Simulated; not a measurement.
Born–Oppenheimer molecular dynamics of BClFH2N (6 atoms, charge 0, multiplicity 1). It starts from a relaxed structure.

Level of theory: RKS PBE0-D4/def2-SVP.

| Item | Value |
| --- | --- |
| ensemble | NVE (velocity Verlet) |
| time step | 0.25 fs |
| steps asked | 250 |
| starting velocities drawn for | 700 K |
| seed | 646898 |

First frame:

```xyz
6
Properties=species:S:1:pos:R:3
B 0.052 -0.044 -0.063
F -0.023 -0.576 1.151
N 1.261 -0.006 -0.748
H 2.114 -0.379 -0.350
H 1.355 0.390 -1.671
Cl -1.425 0.614 -0.784
```

Task: What does the run give?

Result: All steps were run.

```yaml
steps_done: 250
time_covered: 62.5 fs
mean_temperature_over_the_second_half: 345 K
spread_of_the_potential_energy_over_the_second_half: 10.6 meV per atom
mean_potential_energy_of_the_second_half_above_the_start: 30.7 meV per atom
```

The conserved energy stayed within 0.25 meV per atom of its start (net change 0.049 meV per atom), so the integration is sound. Over the second half the temperature averaged 0.49 of the 700 K drawn at the start: a run that starts near a minimum puts about half its kinetic energy into the potential. A run of 0.062 ps of so small a system gives no equilibrium averages.

Task: What happens to the structure?

Result: The same pairs are bonded in the first frame and the last. Pairs count as bonded within 1.25 times the sum of covalent radii (0.12 Å more for H–H). This is one draw of velocities; another would differ in detail.

Task: How do temperature and energy run in time?

Result: 
```
time (fs)  T (K)  potential energy less start (eV)  conserved less start (meV/atom)
        0    700                             0.000                             0.00
        2    354                             0.180                             0.24
        4    573                             0.066                             0.03
        6    242                             0.238                             0.19
        8    366                             0.173                             0.09
       10    289                             0.213                             0.11
       12    237                             0.240                             0.12
       14    293                             0.211                             0.09
       16     83                             0.321                             0.21
       18    414                             0.148                             0.02
       20    155                             0.283                             0.24
       22    496                             0.106                             0.02
       24    249                             0.234                             0.19
       26    439                             0.136                             0.10
       28    432                             0.139                             0.11
       30    445                             0.132                             0.11
       32    485                             0.112                             0.09
       34    258                             0.230                             0.20
       36    546                             0.080                             0.01
       38    193                             0.264                             0.25
       40    479                             0.114                             0.01
       42    161                             0.280                             0.20
       44    349                             0.182                             0.09
       46    285                             0.215                             0.11
       48    312                             0.201                             0.11
       50    397                             0.157                             0.09
       52    245                             0.236                             0.19
       54    513                             0.097                             0.02
       56    198                             0.261                             0.24
       58    529                             0.088                             0.01
       60    210                             0.255                             0.21
       62    397                             0.157                             0.09
```

Run time: 3.4 min on 2 threads of Arm Neoverse V2, on a shared host, peak memory 0.13 GiB.
